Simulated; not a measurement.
The numbers below are computed, except where a source is named.
Question: Coulomb parameter of the 5f shell of the mendelevium ion Md3+ in the model configuration [Rn] 5f10.5 7s1.5, as a second difference U = [E(n + 0.5) + E(n - 0.5) - 2 E(n)] / (0.5)^2 with all orbitals relaxed. "Bare": the charge of the atom changes with n. "Screened": the 7s shell takes up the change at fixed total charge, which measures U(5f,5f) + U(7s,7s) - 2 U(5f,7s). Code: a radial shooting solver on a logarithmic mesh with Libxc functionals. Model: Dirac Kohn-Sham, PBE, spin-unpolarised, spherical densities, finite nucleus; open shells are shared between the two j in proportion to 2j + 1; Fermi nuclear charge, rms radius 5.89 fm (estimated from 0.836 A^(1/3) + 0.57 fm). Estimate both.

Answer: U(bare) = 17.032 eV, U(screened by 7s) = 5.366 eV.

Run times: 5 timed runs behind this took 0.18 to 0.19 s of wall time each (median 0.19 s), on one thread (processor not recorded).
